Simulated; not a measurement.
CH6AlBSi can be A, `C[SiH]1[BH][AlH]1`, or B, `[BH]1C[SiH2][AlH]1`.

Isolated molecules relaxed with PBE0-D4/def2-TZVP; ΔE leaves out vibrations. CCSD(T)/CBS adds triple-zeta CCSD(T) − MP2 to the extrapolated MP2 energy (def2 sets, frozen cores). DFT in def2-TZVPP. B3LYP here is the variant with VWN-RPA as its local correlation; programs differ in this.

Q: Which is lower in electronic energy at CCSD(T)/CBS, and by how much? (An estimate is asked.)

A: the program gave: B, by 37.3 kJ/mol.

Q: Give E(B) − E(A) in kJ/mol with B2PLYP, B3LYP-D4, B3LYP, r2SCAN-D4, HF/def2-TZVPP, BLYP-D4, LDA (SPW92). (An estimate is asked.)

A: Computed: B2PLYP -34.1, B3LYP-D4 -35.0, B3LYP -34.1, r2SCAN-D4 -41.7, HF/def2-TZVPP -48.4, BLYP-D4 -29.4, LDA (SPW92) -40.3. None reverses the order clearly.

Q: Does the order hold for the free energy at 298.15 K (harmonic terms from PBE0-D4)? (Best estimate.)

A: Computed: Yes: G(B) − G(A) = -38.4 kJ/mol.

Largest T1 diagnostic: 0.017.

From r2SCAN to r2SCAN0 (25 % exact exchange), in def2-TZVPP and without D4, E(B) − E(A) moves by −3.2 kJ/mol. In def2-TZVPP, CCSD(T) changes the Hartree–Fock value by +13.5 kJ/mol (the triples alone add +4.1 kJ/mol) and MP2 changes it by +15.0 kJ/mol.

Wall times of runs on species here (10 atoms): BLYP-D4/def2-TZVPP single point (2 runs), 3.6 to 3.8 s each; PBE0-D4/def2-TZVP vibrational analysis (2 runs), 2.8 to 3 min each. They ran on 2 threads of Arm Neoverse V1 or Arm Neoverse V2. The hosts were shared with other jobs. The program was a development build.
